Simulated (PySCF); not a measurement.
Predicted microwave data (PBE0-D3(BJ)/def2-SVP geometry optimisation, gas phase (PySCF)) for one isomer of C9H18Si:

```
Rotational constants : A = 1794, B = 840.6, C = 720.1 MHz
Dipole components    : |μa| = 0.00 D, |μb| = 0.05 D, |μc| = 0.05 D
Inertial defect      : -181.19 u·Å²
κ                    : -0.78
```

Question: Which candidate fits, each taken in the one conformer that was computed?
A. `[CH2:1]1[CH2:2][CH:3]([C@@H:4]2[CH2:5][CH2:6][CH2:7][SiH2:8][CH2:9]2)[CH2:10]1` with C2–C3–C4–C5 -65°, C10–C1–C2–C3 19°, C1–C2–C3–C4 -141°, C3–C4–C5–C6 171°, C4–C5–C6–C7 65°
B. `[SiH3:1][CH2:2][C@:3]12[CH2:4][CH2:5][CH2:6][C@H:7]1[CH2:8][CH2:9][CH2:10]2` with Si1–C2–C3–C4 -178°, C2–C3–C4–C5 -144°, C3–C4–C5–C6 40°, C4–C5–C6–C7 -42°, C5–C6–C7–C8 -88°
C. `[CH3:1][C@H:2]1[CH2:3][CH2:4][Si:5]2([CH2:6][CH2:7][CH2:8][CH2:9]2)[CH2:10]1` with C1–C2–C3–C4 176°, C2–C3–C4–Si5 -37°, C3–C4–Si5–C6 139°, C4–Si5–C6–C7 137°
D. `[CH3:1][C@H:2]1[CH2:3][CH2:4][CH2:5][Si:6]12[CH2:7][CH2:8][CH2:9][CH2:10]2` with C1–C2–C3–C4 166°, C2–C3–C4–C5 -51°, C3–C4–C5–Si6 36°, C4–C5–Si6–C7 113°

Answer: D. It is C[C@H]1CCC[Si]12CCCC2, an asymmetric top, point group C1. The candidates at the same level (rigid rotor, commonest isotopes):

```json
{"SMILES": "C[C@H]1CCC[Si]12CCCC2", "A (MHz)": "1794", "B (MHz)": "840.6", "C (MHz)": "720.1", "μa (D)": "0.00", "μb (D)": "0.05", "μc (D)": "0.05", "Δ (u·Å²)": "-181.19", "point group": "C1", "rotor": "asymmetric top"}
{"SMILES": "[SiH3]C[C@]12CCC[C@H]1CCC2", "A (MHz)": "1714", "B (MHz)": "893.9", "C (MHz)": "771.8", "μa (D)": "0.92", "μb (D)": "0.24", "μc (D)": "0.23", "Δ (u·Å²)": "-205.48", "point group": "C1", "rotor": "asymmetric top"}
{"SMILES": "C1CC([C@@H]2CCC[SiH2]C2)C1", "A (MHz)": "2409", "B (MHz)": "621.1", "C (MHz)": "522.3", "μa (D)": "0.43", "μb (D)": "0.61", "μc (D)": "0.37", "Δ (u·Å²)": "-55.94", "point group": "C1", "rotor": "asymmetric top"}
{"SMILES": "C[C@H]1CC[Si]2(CCCC2)C1", "A (MHz)": "2512", "B (MHz)": "639.5", "C (MHz)": "617.2", "μa (D)": "0.00", "μb (D)": "0.03", "μc (D)": "0.06", "Δ (u·Å²)": "-172.58", "point group": "C1", "rotor": "near-prolate asymmetric top"}
```

`C[C@H]1CC[Si]2(CCCC2)C1` has A 40 % too high; `C1CC([C@@H]2CCC[SiH2]C2)C1` has A 34 % too high; `[SiH3]C[C@]12CCC[C@H]1CCC2` has C 7 % too high. No structure here is proved a minimum.

Run times: 4 timed runs behind this (PBE0-D3(BJ)/def2-SVP geometry optimisation; inputs of 28 atoms) needed 2.6 to 11 min of wall time each, on one thread of AMD EPYC or Arm Neoverse N1 (where recorded). Some hosts were shared with other jobs, which can slow a run.
